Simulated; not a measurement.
`CNBCN` + `FCBr` → `NCBBr` + `CNCF`  (formal exchange of groups at a B–N bond)

Computed with an electronic-structure code on PBE0-D4/def2-TZVP structures; ΔE is electronic, products minus reactants. CCSD(T)/CBS adds triple-zeta CCSD(T) − MP2 to the extrapolated MP2 energy (def2 sets, frozen cores). Functionals use def2-TZVPP. B3LYP here is the variant with VWN-RPA as its local correlation; programs differ in this. For Br outer-core shells are correlated without core-valence functions, which leaves a few kJ/mol of doubt a bond. Scalar relativity is left out up to krypton. One conformer a species, not always the lowest.

(1) Is it downhill or uphill in electronic energy at CCSD(T)/CBS, and by how much? (Estimate.)

(2) What do these levels give: r2SCAN-D4, ωB97X-V, B2PLYP, PBE, PBE0, B3LYP, MP2/def2-TZVPP, SCS-MP2/def2-TZVPP, CCSD/def2-TZVPP, CCSD(T)/def2-TZVPP, MP2/def2-QZVPP, SCS-MP2/def2-QZVPP? (An estimate is asked.)

Largest T1 diagnostic among the species: 0.011.

## Answers

(1) The program gave: Uphill: ΔE = +10.3 kJ/mol.

(2) Computed: r2SCAN-D4 9.9, ωB97X-V 9.4, B2PLYP 14.9, PBE 15.2, PBE0 11.5, B3LYP 18.6, MP2/def2-TZVPP 8.9, SCS-MP2/def2-TZVPP 12.8, CCSD/def2-TZVPP 11.7, CCSD(T)/def2-TZVPP 12.3, MP2/def2-QZVPP 8.1, SCS-MP2/def2-QZVPP 12.2 kJ/mol.

From PBE to PBE0 (25 % exact exchange), in def2-TZVPP and without D4, ΔE moves by −3.8 kJ/mol.

Wall-clock times of runs on species here (5 to 14 atoms): PBE0-D4/def2-TZVPP single point (4 runs), 0.85 to 2.5 s each; CCSD(T)/def2-TZVPP single point (4 runs), 4.7 s to 3.3 min each. They ran on 2 to 4 threads of various AMD EPYC and Arm Neoverse processors (where recorded). Some hosts were shared, so the times are rough. The program was a development build.
